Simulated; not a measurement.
One change: `C=C[Si](N)([SiH3])[SiH3]` becomes `N[Si](N)([SiH3])[SiH3]`.

PBE0-D4/def2-TZVP geometries, multiplicity 1. Each molecule was computed in one conformer, which needn't be the lowest.

```
                                          property  `C=C[Si](N)([SiH3])[SiH3]`
                 HOMO energy (PBE/def2-TZVPP) / eV                       -6.00
               HOMO energy (B3LYP/def2-TZVPP) / eV                       -6.98
size of the dipole moment (ωB97M-V/def2-TZVPP) / D                        1.81
  size of the dipole moment (B3LYP/def2-TZVPP) / D                        1.75
           HOMO–LUMO gap (ωB97M-V/def2-TZVPP) / eV                       10.41
    size of the dipole moment (PBE/def2-TZVPP) / D                        1.73
```

Q: Give the same properties after the change, and the shifts. (Estimate.)

A: Computed: 
```json
{"property": "HOMO energy (PBE/def2-TZVPP) / eV", "`N[Si](N)([SiH3])[SiH3]`": "-5.50", "shift": "0.50"}
{"property": "HOMO energy (B3LYP/def2-TZVPP) / eV", "`N[Si](N)([SiH3])[SiH3]`": "-6.46", "shift": "0.52"}
{"property": "size of the dipole moment (ωB97M-V/def2-TZVPP) / D", "`N[Si](N)([SiH3])[SiH3]`": "1.38", "shift": "-0.43"}
{"property": "size of the dipole moment (B3LYP/def2-TZVPP) / D", "`N[Si](N)([SiH3])[SiH3]`": "1.38", "shift": "-0.37"}
{"property": "HOMO–LUMO gap (ωB97M-V/def2-TZVPP) / eV", "`N[Si](N)([SiH3])[SiH3]`": "10.15", "shift": "-0.26"}
{"property": "size of the dipole moment (PBE/def2-TZVPP) / D", "`N[Si](N)([SiH3])[SiH3]`": "1.50", "shift": "-0.23"}
```

With PBE0 the HOMO rises by 0.53 eV and the LUMO rises by 0.40 eV, so the gap narrows by about 0.13 eV. PBE moves the HOMO by 0.50 eV and ωB97M-V by 0.47 eV. Dipoles are sizes alone; their direction can turn.

B3LYP here is the variant with VWN-RPA as its local correlation; programs differ in this.

Positive LUMOs are unbound, so they and the gaps depend on the basis.

Wall-clock times of runs on species here (15 to 17 atoms): PBE0-D4/def2-TZVPP single point (2 runs), 2.2 to 2.4 s each on one NVIDIA H100 GPU, with 2 to 3 threads; B97M-V/def2-TZVPP single point, 2.6 s on one NVIDIA H100 GPU, with 3 threads; wB97M-V/def2-TZVPP single point (2 runs), 3.4 to 6.5 s each on one NVIDIA H100 GPU, with 2 to 3 threads; PBE0-D4/def2-TZVP relaxation (2 runs), 44 to 54 s each on one NVIDIA H100 GPU, with 2 to 3 threads. The processor was AMD EPYC 7R13 (where recorded). Some hosts and some GPUs were shared with other jobs. The program was a development build.
